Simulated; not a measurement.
`[CH3][Al]([F])[F]` + HCl → `[F][Al]([F])[Cl]` + CH₄ at 500 K and 1 bar (ligand exchange at the Al–C bond).

Gas-phase electronic energies from the program, PBE0-D4/def2-TZVP geometries. CCSD(T)/CBS adds triple-zeta CCSD(T) − MP2 to the extrapolated MP2 energy (def2 sets, frozen cores). This one scheme is used for every species.

```json
{"species": "`[CH3][Al]([F])[F]`", "CCSD(T)/CBS energy (Eh)": "-481.63134", "H − E (kJ/mol)": "143.5", "S (J/(mol·K))": "376.7"}
{"species": "HCl", "CCSD(T)/CBS energy (Eh)": "-460.38127", "H − E (kJ/mol)": "32.5", "S (J/(mol·K))": "201.9"}
{"species": "`[F][Al]([F])[Cl]`", "CCSD(T)/CBS energy (Eh)": "-901.60711", "H − E (kJ/mol)": "46.9", "S (J/(mol·K))": "335.0"}
{"species": "CH₄", "CCSD(T)/CBS energy (Eh)": "-40.46206", "H − E (kJ/mol)": "135.6", "S (J/(mol·K))": "206.8"}
```

H − E and S are ideal-gas, rigid-rotor, harmonic terms from PBE0-D4/def2-TZVP. 1 Eh = 2625.50 kJ/mol, R = 8.31446 J/(mol·K).

Problem. By hand: ΔE, ΔH, ΔS and ΔG.

Solution. ΔE = (-901.60711) + (-40.46206) − (-481.63134) − (-460.38127) = -0.05656 Eh = -148.5 kJ/mol. Δ(H − E) = 46.9 + 135.6 − 143.5 − 32.5 = 6.5, so ΔH = -142.0 kJ/mol. ΔS = 335.0 + 206.8 − 376.7 − 201.9 = -36.8 J/(mol·K). ΔG = -142.0 − 500 × (-36.8)/1000 = -123.6 kJ/mol.

Problem. By hand: the equilibrium constant, and the temperature at which ΔG would vanish if ΔH and ΔS stayed fixed.

Solution. log₁₀ K = −ΔG/(RT ln 10) = 12.9. ΔG = 0 at ΔH/ΔS = 3859 K, far beyond where these terms or the molecules hold.

ΔH outweighs TΔS. A doubt of 5 kJ/mol in ΔE shifts log₁₀ K by 0.5 here. Modes under 60 cm⁻¹, often nearly free rotors, make the harmonic entropy too high. These are equilibria of isolated gas molecules and say nothing of rates. Largest T1 diagnostic: 0.012 (customary marks: 0.02 for closed shells, 0.045 for open ones).

Wall-clock times of runs on species here (2 to 7 atoms): PBE0-D4/def2-TZVP relaxation (4 runs), 0.65 to 16 s each; PBE0-D4/def2-TZVP vibrational analysis (4 runs), 1.5 to 55 s each. They ran on 2 to 4 threads of Arm Neoverse V1 (where recorded). Some hosts were shared with other jobs. The program was a development build.
